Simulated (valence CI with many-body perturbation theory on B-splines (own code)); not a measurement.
Lv45+: what the settings do

Calculated by valence CI with perturbative core correlation (CI+MBPT): three valence electrons over a frozen Dirac-Fock core [Xe] 4f14, radial functions for each j: 6 s, 6 p, 5 d, 5 f, 1 g, with the one-electron correlation potential Σ1 (screened to all orders), the two-electron term Σ2, the three-electron term Σ3, Breit, model QED; selected single and double excitations, second order for the rest, scaled by the run's own slope (own B-spline code, finite nucleus).

The last digits are not significant, and no measured levels were compared; by estimate large intervals hold to a few tenths of a per cent, small ones and those within an open d or f shell to about a per cent. The list stops below the first excitations out of the core. Only levels of the ground parity were solved; by the run's estimate the other parity begins above the list, which can be wrong where configurations are misplaced. The start configuration was taken from a lighter ion of the sequence.

The reference run has the lowest level (5d3/2^3) J=3/2 and an ionisation energy of 1795.49 eV. Its largest variational space holds 2239 state functions.

Levels are named by their leading jj configuration (3d3/2^4 stands for four electrons in 3d with j = 3/2), which in mixed levels can hold well under half, so a name can repeat and another be missing. Letters in brackets count levels of one name in rising energy.

Changed runs:
A. size limit of the variational space 10000 → 1500; cutoff of virtual states (hartree) 26912 → 3840; second order for the rest on → off
B. lowest core n in screening and Σ2 4 → 4
C. size limit of the variational space 10000 → 1500; second order for the rest on → off
D. Davidson iteration limit 60 → 3 (bad on purpose)

Excitation energies of the reference run in cm⁻¹, and shifts in cm⁻¹:

```tsv
Level	Reference	A	B	C	D
(5d3/2^2 5d5/2) J=5/2 [a]	383142	-31	0	+2.3	0
(5d3/2^2 5d5/2) J=3/2	397327	-32	0	+1.0	0
(5d3/2^2 5d5/2) J=1/2	413225	-35	0	-2.1	0
(5d3/2^2 5d5/2) J=9/2	413341	-35	0	-2.0	0
(5d3/2^2 5d5/2) J=7/2	414297	-31	0	+2.4	0
(5d3/2^2 5d5/2) J=5/2 [b]	480358	-26	0	+7.8	0
(5d3/2 5d5/2^2) J=7/2 [a]	791010	-66	0	0	0
(5d3/2 5d5/2^2) J=9/2	807034	-68	0	-2.1	0
(5d3/2 5d5/2^2) J=3/2 [a]	817148	-66	0	+0.3	0
(5d3/2 5d5/2^2) J=1/2	825620	-68	0	-2.0	0
(5d3/2 5d5/2^2) J=5/2 [a]	825955	-62	0	+4.4	0
(5d3/2 5d5/2^2) J=11/2	833588	-68	0	-1.9	0
Ionisation energy (eV)	1795.49	-0.014	0	-0.00034	0
```

No effect on these energies: B.

Run D: The Davidson iterations stopped at their limit.

Cost: 5 timed runs behind this (1 unconverged or failed) lasted 37 to 46 s of wall time each (median 46 s), on one thread of Arm Neoverse V2. The hosts were shared with other jobs.
